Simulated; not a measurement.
The same path of C2H5ClOSi (10 atoms, charge 0, multiplicity 1) was run twice with different band settings. Lost on the way: C2–H6. Made: O1–H6.

These are results of an electronic-structure code, UKS PBE-D4/def2-SVP, not measurements.

Relaxed end points:

```xyz
10
Properties=species:S:1:pos:R:3
O -1.822 -0.053 1.089
C -1.193 0.832 0.546
C 0.245 0.653 0.091
Si 0.662 -1.179 -0.332
Cl 0.583 1.733 -1.321
H -1.632 1.854 0.343
H 0.904 0.992 0.922
H -0.332 -1.670 -1.341
H 0.622 -2.015 0.913
H 2.047 -1.198 -0.908
```

```xyz
10
Properties=species:S:1:pos:R:3
O -1.430 0.765 1.301
C -1.128 0.917 0.013
C 0.335 0.759 -0.112
Si 0.627 -1.139 -0.390
Cl 0.995 1.559 -1.592
H -2.406 0.803 1.370
H 0.944 1.077 0.767
H -0.112 -1.585 -1.613
H 0.152 -1.894 0.821
H 2.107 -1.313 -0.562
```

Common settings: spring 5.0 eV/Å²; optimiser quadratic models (default); start path through a guess of the saddle point; force threshold 0.05 eV/Å; end points relaxed.

| run | movable images | climbing image | iteration limit |
| --- | --- | --- | --- |
| 1 | 7 | yes | 55 |
| 2 | 4 | no | 60 |

(1) What does each run give, and how far can it be trusted?

Answers

(1) Run 1: converged after 24 iterations, highest image 3.416 eV above the first end. A structure lower than the first end lies on the path between it and the top, so the climb from that side starts below the end, which may itself be a saddle point or a shallow side well. Neighbouring images differ by up to 2.4 eV, so the band resolves the path poorly. A vibrational analysis at the climbing image gives one clearly imaginary mode, 1793i cm⁻¹: a first-order saddle point.
Run 2: converged after 9 iterations, highest image 2.690 eV above the first end. Neighbouring images differ by up to 2.3 eV, so the band resolves the path poorly. No image climbed, so the highest image needn't sit at the top of the path.
The orbitals stay closed-shell, which can raise the energy where a bond breaks towards radicals; this wasn't checked here.

Wall time of the runs: PBE-D4/def2-SVP relaxation (2 runs, 10 atoms), 34 to 59 s each; PBE-D4/def2-SVP vibrational analysis, 79 s; PBE-D4/def2-SVP path search (2 runs, 10 atoms), 1.7 to 6.8 min each. They ran on 2 threads of AMD EPYC 7R43 (Zen 3). Launch command: `dft run input.yaml --threads 2 --pin off --max-ram 3072MiB --backend cpu --events-out ev --progress --plain --runs-dir out`. This isn't a like-for-like benchmark. The hosts were shared, so the times are rough. The program was a development build.
